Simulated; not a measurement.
All-electron atom: Fr I in [Rn] 7p1 (not the ground configuration). All-electron calculation, Dirac Kohn-Sham, PBEsol, spin-unpolarised, spherical densities, point nucleus; open shells fill j = l - 1/2 first. Program: a radial shooting solver on a logarithmic mesh with Libxc functionals.

Normalised radial functions P(r) = r R(r) (large component), r in bohr:

```
   r/bohr * 5d3/2, o 6p1/2 (the largest magnitude, 1.14, reaches the edge; | marks zero, & curves that meet)
 0.001609                             &
 0.001903                             &
 0.002251                             &
 0.002685                             &
 0.003176                             *o
 0.003757                             *o
  0.00448                             *o
 0.005299                             *o
 0.006268                             *o
 0.007475                             *o
 0.008842                             * o
  0.01046                             * o
  0.01237                             * o
  0.01475                             |*o
  0.01745                             |* o
  0.02065                             |* o
  0.02462                             | *o
  0.02912                             | *o
  0.03445                             |  &
  0.04108                             | o  *
   0.0486                             |o    *
  0.05749                             o      *
    0.068                           o |        *
  0.08109                          o  |         *
  0.09592                         o   |         *
   0.1135                        o    |        *
   0.1353                          o  |     *
   0.1601                            o|*
   0.1893                        *    | o
   0.2258                   *         |    o
   0.2671               *             |     o
   0.3159               *             |    o
   0.3737                   *         | o
   0.4457                          o* |
   0.5272                     o       |       *
   0.6236                   o         |                *
   0.7436                     o       |                       *
   0.8797                          o  |                          *
    1.041                             |    o                   *
    1.241                             |           o        *
    1.468                             |              * o
    1.736                             |        *         o
    2.054                             |    *            o
    2.449                             | *            o
    2.897                             |*         o
    3.427                             *      o
    4.087                             *   o
    4.835                             * o
    5.719                             *o
    6.819                             &
    8.067                             &
    9.543                             &
    11.29                             &
    13.46                             &
    15.92                             &
    18.84                             &
    22.46                             &
    26.57                             &
```

5d3/2: eigenvalue -61.440 eV, 2 radial nodes at r = 0.166, 0.463 bohr, <r> = 1.02 bohr, 90 % of the charge inside 1.50 bohr. 6p1/2: eigenvalue -16.830 eV, 4 radial nodes at r = 0.0574, 0.169, 0.399, 0.937 bohr, <r> = 2.05 bohr, 90 % of the charge inside 2.99 bohr.

Run time: the run behind this needed 0.28 s of wall time on one thread (processor not recorded).
